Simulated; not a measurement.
Here is a job for the program.
Input:
```yaml
crystal:
  periodic: [false, false, false]
  atoms:
    - {symbol: C, position_ang: [0.00000000, 0.00000000, 0.00000000]}
basis:
  gaussian:
    orbitals: cc-pVTZ
hamiltonian:
  xc: b3lyp
magnetization: {spin_polarized: true, initial_magnetization: 2}
```

Predict the total energy from B3LYP/cc-pVTZ.

-37.8586 Eh

Give the <S^2> at the level B3LYP/cc-pVTZ.

2.003
